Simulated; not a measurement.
Input:
A basis named .json is the Basis Set Exchange file of that set.

Input:
```yaml
crystal:
  periodic: [false, false, false]
  atoms:
    - {symbol: C, position_ang: [-0.15458263, 1.56936794, 0.12679620]}
    - {symbol: C, position_ang: [-0.46010178, 0.11839111, 0.25121699]}
    - {symbol: C, position_ang: [-1.77580462, -0.25558895, -0.43448311]}
    - {symbol: O, position_ang: [0.54588482, -0.69368072, -0.34901345]}
    - {symbol: C, position_ang: [1.78028139, -0.67225970, 0.33715635]}
    - {symbol: H, position_ang: [-0.55078373, 2.28404498, 0.83480451]}
    - {symbol: H, position_ang: [0.33383512, 1.93500851, -0.76691364]}
    - {symbol: H, position_ang: [-0.53883351, -0.14464435, 1.31817736]}
    - {symbol: H, position_ang: [-1.71598341, -0.03155660, -1.50007087]}
    - {symbol: H, position_ang: [-1.96674374, -1.32258087, -0.31011871]}
    - {symbol: H, position_ang: [-2.60520026, 0.30674057, -0.00473890]}
    - {symbol: H, position_ang: [2.22075939, 0.33078383, 0.35743386]}
    - {symbol: H, position_ang: [2.45186170, -1.34634055, -0.19233870]}
    - {symbol: H, position_ang: [1.66525562, -1.02147212, 1.37175422]}
basis:
  gaussian:
    orbitals: cc-pwCVTZ.json
magnetization: {spin_polarized: true, initial_magnetization: 1}
correlation: {method: ccsd_t, electrons: outside_noble_gas}
```

Problem. Predict the final energy.

Solution. -232.60552 Eh (CCSD(T)/cc-pwCVTZ).

It need not be the lowest isomer of its formula.
